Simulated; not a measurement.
Reactions of C₂HF₂Ga, SMILES `C#[C][Ga]([F])[F]`.

Computed with an electronic-structure code on PBE0-D4/def2-TZVP structures; ΔE is electronic, products minus reactants. CBS: MP2 limit from def2 TZ/QZ plus the TZ coupled-cluster correction, frozen cores. This one scheme is used for every species. For Ga, Se outer-core shells are correlated without core-valence functions, which leaves a few kJ/mol of doubt a bond. Scalar relativity is left out up to krypton. One conformer a species, not always the lowest.

Task: Order these by ΔE at CCSD(T)/CBS, lowest first. (An estimate is asked.)
A. `C#[C][Ga]([F])[F]` + H₂S → `[F][Ga]([F])[SH]` + acetylene
B. `C#[C][Ga]([F])[F]` + `OCS` → `C#CSCO` + `[F][GaH][F]`
C. `C#[C][Ga]([F])[F]` + `SS` → `C#CSS` + `[F][GaH][F]`
D. `C#[C][Ga]([F])[F]` + `C[SeH]` → `C[Se][Ga]([F])[F]` + acetylene

Result: D (-0.71 eV), A (-0.53 eV), B (+0.52 eV), C (+0.66 eV).

Largest T1 diagnostic: 0.015, for `[F][GaH][F]`.

Wall-clock times of runs on species here: PBE0-D4/def2-TZVP vibrational analysis (11 runs), 2.9 s to 3 min each. They ran on 2 to 4 threads of various Arm Neoverse and Intel Xeon processors (where recorded). Some shared hosts; development build.
